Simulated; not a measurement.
Reactions of C3H7BO, SMILES `CB1OC1C`.

Gas-phase electronic energies from the program, PBE0-D4/def2-TZVP geometries. CCSD(T)/CBS is the MP2 limit (def2-TZVPP, def2-QZVPP) plus CCSD(T) − MP2 in def2-TZVPP, frozen cores. Functionals use def2-TZVPP. For Ge, Mg, Se outer-core shells are correlated without core-valence functions, which leaves a few kJ/mol of doubt a bond. Scalar relativity is left out up to krypton. Each species was taken in one conformer, which may not be the lowest.

```csv
reaction,PBE0-D4 (eV),HF/CBS(def2) (eV),CCSD(T)/CBS(def2) (eV)
`CB1OC1C` + `C=COCO` → `C=COCOC` + `CC1BO1`,1.03,0.89,0.98
`CB1OC1C` + `N=C=[Se]` → `CC1BO1` + `CN=C=[Se]`,0.70,0.49,0.71
`CB1OC1C` + `[MgH][SH]` → `C[S][MgH]` + `CC1BO1`,0.95,0.94,0.92
`CB1OC1C` + `O[B](F)[GeH3]` → `CC1OB1O` + `C[B](F)[GeH3]`,0.41,0.39,0.42
```

Largest T1 diagnostic: 0.016, for `N=C=[Se]`.

Wall times of runs on species here: PBE0-D4/def2-TZVP vibrational analysis (9 runs), 12 s to 2.9 min each. They ran on 2 to 4 threads of various AMD EPYC and Arm Neoverse processors (where recorded). Some shared hosts; development build.
